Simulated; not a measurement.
Sc+, configuration [Ne] 3s2 3p4 3d1 4s1 4d2 (not the ground configuration). All-electron calculation, non-relativistic Kohn-Sham, HCTH/407, spin-unpolarised, spherical densities, point nucleus. Program: a radial shooting solver on a logarithmic mesh with Libxc functionals.

Normalised radial functions P(r) = r R(r), r in bohr:

```
   r/bohr * 2s, o 3p, + 5s (the largest magnitude, 1.78, reaches the edge; | marks zero, & curves that meet)
 0.002769                             & *
 0.003693                             &  *
 0.004926                             &   *
 0.006518                             &    *
 0.008693                             &     *
  0.01159                             o+      *
  0.01546                             o+       *
  0.02063                             |&         *
  0.02729                             |&          *
   0.0364                             |&           *
  0.04855                             |+o         *
  0.06475                             |+ o      *
  0.08636                             +   *o
   0.1143                         *   +      o
   0.1524               *            +|       o
   0.2033      *                    + |       o
   0.2711  *                         +|     o
   0.3616    *                       +| o
   0.4784           *            o    |+
   0.6381                  o *        | +
   0.8511              o           *  | +
    1.135              o             *|+
    1.514                   o       + *
    2.019                        o+   *
    2.672                          +o *
    3.564                             &+
    4.753                             &     +
    6.339                             &      +
    8.455                             &    +
    11.19                             & +
    14.92                             &
     19.9                             &
```

2s: eigenvalue -504.01 eV, 1 radial node at r = 0.100 bohr, <r> = 0.345 bohr, 90 % of the charge inside 0.536 bohr. 3p: eigenvalue -60.425 eV, 1 radial node at r = 0.391 bohr, <r> = 1.09 bohr, 90 % of the charge inside 1.66 bohr. 5s (empty): eigenvalue -5.074 eV, 4 radial nodes at r = 0.0966, 0.409, 1.21, 3.29 bohr, <r> = 6.39 bohr, 90 % of the charge inside 9.03 bohr.

Run time: the run behind this took 0.07 s of wall time on one thread (processor not recorded).
